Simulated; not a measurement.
Stepwise reaction of `CC1=CC(C(F)(F)F)=[O+][Ti-]([OH])([Cl])([Cl])[O]1` with water, as a gas-phase model of exchange steps in deposition or etching. ΔE in kJ/mol.

Gas-phase electronic energies from the program, PBE0-D4/def2-TZVP geometries. CCSD(T)/CBS adds triple-zeta CCSD(T) − MP2 to the extrapolated MP2 energy (def2 sets, frozen cores). This one scheme is used for every species. DFT in def2-TZVPP. B3LYP here is the variant with VWN-RPA as its local correlation; programs differ in this. For Ti outer-core shells are correlated without core-valence functions, which leaves a few kJ/mol of doubt a bond. Scalar relativity is left out up to krypton. One conformer a species, not always the lowest.

```json
{"step": "1", "reaction": "`CC1=CC(C(F)(F)F)=[O+][Ti-]([OH])([Cl])([Cl])[O]1` + H₂O → `CC1=CC(C(F)(F)F)=[O+][Ti-]([OH])([OH])([Cl])[O]1` + HCl", "PBE-D4": "18.3", "B3LYP-D4": "16.9", "ωB97M-V": "13.1", "CCSD(T)/CBS": "21.5"}
```

**Question.** Give the row of step 2, `CC1=CC(C(F)(F)F)=[O+][Ti-]([OH])([OH])([Cl])[O]1` + H₂O → `CC1=CC(C(F)(F)F)=[O+][Ti-]([OH])([OH])([OH])[O]1` + HCl. (Estimate.)

**Answer.** The calculation gave: 
| step | reaction | PBE-D4 | B3LYP-D4 | ωB97M-V | CCSD(T)/CBS |
| --- | --- | --- | --- | --- | --- |
| 2 | `CC1=CC(C(F)(F)F)=[O+][Ti-]([OH])([OH])([Cl])[O]1` + H₂O → `CC1=CC(C(F)(F)F)=[O+][Ti-]([OH])([OH])([OH])[O]1` + HCl | 34.2 | 32.0 | 29.4 | 33.6 |

**Question.** By hand: ΔE of the 2 steps together at CCSD(T)/CBS.

**Answer.** (21.5) + (33.6) = 55.1 kJ/mol, or 27.6 kJ/mol a step.

In ΔE each step is higher than the one before. All are uphill at CCSD(T)/CBS. PBE-D4 differs from CCSD(T)/CBS by -3.2 to 0.6 kJ/mol a step. Isolated molecules leave out the surface, adducts and barriers. Largest T1 diagnostic: 0.021.

Wall times of runs on species here (2 to 21 atoms): PBE0-D4/def2-TZVP vibrational analysis (2 runs), 0.8 to 1.5 s each on 2 threads; CCSD(T)/def2-TZVPP single point (5 runs), 0.25 s to 1.9 min each on 2 to 11 threads, plus one NVIDIA H100 GPU for 3 of the runs. The processor was AMD EPYC 7R13 (where recorded). Some hosts were shared with other jobs. The program was a development build.
